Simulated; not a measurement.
Species: Np. Configuration: [Rn] 5f4.5 6d1 7s1.5 (fractional occupations, a model configuration).

Method: Dirac Kohn-Sham, PBE, spin-unpolarised, spherical densities, finite nucleus; open shells are shared between the two j in proportion to 2j + 1; Fermi nuclear charge, rms radius 5.7436 fm; computed with a radial shooting solver on a logarithmic mesh with Libxc functionals.

Energy parts (eV):
total: -785320.13
kinetic: 965919.05
electron-nucleus: -2030604.90
Hartree: 292650.05
exchange-correlation: -13284.32

Orbitals (lengths in bohr, moments of r in powers of bohr; r(max) is where P^2 peaks):
| orbital | occ. | eigenvalue (eV) | r(max) | <1/r> | <r^4> |
|---|---|---|---|---|---|
| 1s1/2 | 2 | -118732.9 | 0.007972 | 124.8 | 1.853e-07 |
| 2s1/2 | 2 | -22266.65 | 0.04778 | 31.65 | 0.00002500 |
| 2p1/2 | 2 | -21502.64 | 0.03397 | 31.64 | 0.00001422 |
| 2p3/2 | 4 | -17464.02 | 0.04303 | 23.08 | 0.00002735 |
| 3s1/2 | 2 | -5639.862 | 0.1349 | 11.51 | 0.0008884 |
| 3p1/2 | 2 | -5286.895 | 0.1247 | 11.42 | 0.0007506 |
| 3p3/2 | 4 | -4353.755 | 0.1427 | 9.158 | 0.001208 |
| 3d3/2 | 4 | -3788.038 | 0.1097 | 9.062 | 0.0007627 |
| 3d5/2 | 6 | -3599.771 | 0.1144 | 8.610 | 0.0008736 |
| 4s1/2 | 2 | -1445.238 | 0.3001 | 4.934 | 0.01794 |
| 4p1/2 | 2 | -1284.598 | 0.2958 | 4.827 | 0.01819 |
| 4p3/2 | 4 | -1040.004 | 0.3305 | 4.049 | 0.02800 |
| 4d3/2 | 4 | -782.4556 | 0.3181 | 3.870 | 0.02922 |
| 4d5/2 | 6 | -737.5999 | 0.3281 | 3.712 | 0.03290 |
| 4f5/2 | 6 | -398.9882 | 0.2784 | 3.449 | 0.03449 |
| 4f7/2 | 8 | -387.1895 | 0.2827 | 3.389 | 0.03653 |
| 5s1/2 | 2 | -321.3473 | 0.6220 | 2.196 | 0.3205 |
| 5p1/2 | 2 | -258.3162 | 0.6391 | 2.085 | 0.3831 |
| 5p3/2 | 4 | -199.7133 | 0.7110 | 1.796 | 0.5956 |
| 5d3/2 | 4 | -106.9864 | 0.7666 | 1.573 | 1.006 |
| 5d5/2 | 6 | -98.2741 | 0.7901 | 1.513 | 1.150 |
| 5f5/2 | 1.92857 | -2.8601 | 1.016 | 0.9481 | 20.43 |
| 5f7/2 | 2.57143 | -1.9442 | 1.037 | 0.9149 | 28.36 |
| 6s1/2 | 2 | -47.8053 | 1.324 | 0.9212 | 7.920 |
| 6p1/2 | 2 | -29.6414 | 1.445 | 0.8127 | 13.20 |
| 6p3/2 | 4 | -20.3121 | 1.645 | 0.6880 | 24.16 |
| 6d3/2 | 0.4 | -1.9573 | 2.366 | 0.3940 | 405.1 |
| 6d5/2 | 0.6 | -1.5207 | 2.523 | 0.3626 | 595.0 |
| 7s1/2 | 1.5 | -3.9443 | 3.506 | 0.3032 | 594.9 |

The highest occupied level is 6d5/2 at -1.521 eV. Summed over all electrons, <r^2> = 101.9 bohr^2, which gives a Langevin (diamagnetic) susceptibility term of -80.7 x 10^-6 cm^3/mol.

Time and hardware: the calculation behind this took 0.24 s of wall time on one thread (processor not recorded).
